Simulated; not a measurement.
Input (wB97X-V/def2-TZVP):

Input:
```yaml
crystal:
  periodic: [false, false, false]
  atoms:
    - {symbol: Mn, position_ang: [0.00000000, 0.00000000, 0.00000000]}
    - {symbol: F, position_ang: [-0.00000000, -0.00000000, -1.79756774]}
    - {symbol: F, position_ang: [0.00000000, 0.00000000, 1.79756774]}
basis:
  gaussian:
    orbitals: def2-TZVP
hamiltonian:
  xc: {name: wB97X-V}
magnetization: {spin_polarized: true, initial_magnetization: 5}
relax: {f_tol: 0.003, max_steps: 100}
```

Output:

```
Functional definition: wB97X-V
integrals: 0.05 GiB planned
784 factors; their error is unknown
integrals: 0.08 GiB planned
146 factors; integrals over basis functions are off by at most 7.0e-5 eV
mean field: 0.63 GiB planned
mean field evaluation 1: about -36750.6151 eV, gradient 3.0e1 eV
mean field evaluation 2: about -36750.3506 eV, gradient 3.5e1 eV
mean field evaluation 4: about -36753.5605 eV, gradient 2.4e0 eV
mean field evaluation 8: about -36753.6188 eV, gradient 3.5e-2 eV
mean field evaluation 16: about -36753.6987 eV, gradient 3.3e-5 eV
mean field -36753.69869750 eV, -1350.6735145812 hartree, gradient 2.2e-5 eV, S^2 8.757339; 0 other end points of the search recorded, 0 dependent functions left out
the calculation of the forces begins
reference -36753.69869600 eV, -1350.6735145264 hartree; 24, 19 occupied and 83, 88 virtual orbitals, 784 factors
relax step   1: F+E_penalty+E_count = -36753.69869750 eV  Δ(F+E_penalty+E_count) = +0.000e0 eV  max|allowed force component| = 2.361e-2 eV/Å  Δτ_max = 0.0000 Å  (30 SCF iters, accepted)
these checks for a lower state are left out or cut short: starts, cluster_reference, orbital_swaps, neighbouring_geometries, increment
integrals: 0.05 GiB planned
784 factors; their error is unknown
integrals: 0.08 GiB planned
146 factors; integrals over basis functions are off by at most 7.0e-5 eV
mean field: 0.63 GiB planned
mean field -36753.69871603 eV, -1350.6735152624 hartree, gradient 3.1e-5 eV, S^2 8.757339; 0 other end points of the search recorded, 0 dependent functions left out
the calculation of the forces begins
reference -36753.69871454 eV, -1350.6735152075 hartree; 24, 19 occupied and 83, 88 virtual orbitals, 784 factors
relax step   2: F+E_penalty+E_count = -36753.69871603 eV  Δ(F+E_penalty+E_count) = -1.854e-5 eV  max|allowed force component| = 1.099e-2 eV/Å  Δτ_max = 0.0005 Å  (24 SCF iters, accepted)
these checks for a lower state are left out or cut short: starts, cluster_reference, orbital_swaps, neighbouring_geometries, increment
integrals: 0.05 GiB planned
784 factors; their error is unknown
integrals: 0.08 GiB planned
146 factors; integrals over basis functions are off by at most 7.0e-5 eV
mean field: 0.63 GiB planned
mean field -36753.69872118 eV, -1350.6735154515 hartree, gradient 2.7e-5 eV, S^2 8.757338; 0 other end points of the search recorded, 0 dependent functions left out
the calculation of the forces begins
reference -36753.69871968 eV, -1350.6735153966 hartree; 24, 19 occupied and 83, 88 virtual orbitals, 784 factors
relax step   3: F+E_penalty+E_count = -36753.69872118 eV  Δ(F+E_penalty+E_count) = -5.144e-6 eV  max|allowed force component| = 1.874e-5 eV/Å  Δτ_max = 0.0005 Å  (24 SCF iters, accepted)
integrals: 0.05 GiB planned
784 factors; their error is unknown
integrals: 0.08 GiB planned
146 factors; integrals over basis functions are off by at most 7.0e-5 eV
mean field: 0.63 GiB planned
mean field evaluation 32: about -36753.4462 eV, gradient 6.1e0 eV
mean field -36753.69872118 eV, -1350.6735154515 hartree, gradient 2.7e-5 eV, S^2 8.757338; 1 other end points of the search recorded, 0 dependent functions left out
the calculation of the forces begins
reference -36753.69871968 eV, -1350.6735153966 hartree; 24, 19 occupied and 83, 88 virtual orbitals, 784 factors
Total energy: -36753.69871968 eV, -1350.6735153966 hartree
Atom 0 at     0.000000     0.000000     0.000000 Å, force    -0.000000    -0.000000     0.000000 eV/Å
Atom 1 at    -0.000000    -0.000000    -1.798571 Å, force    -0.000000     0.000000    -0.000019 eV/Å
Atom 2 at    -0.000000    -0.000000     1.798571 Å, force    -0.000000     0.000000     0.000019 eV/Å
Dipole moment:    -0.000000     0.000000    -0.000000 e Å
```
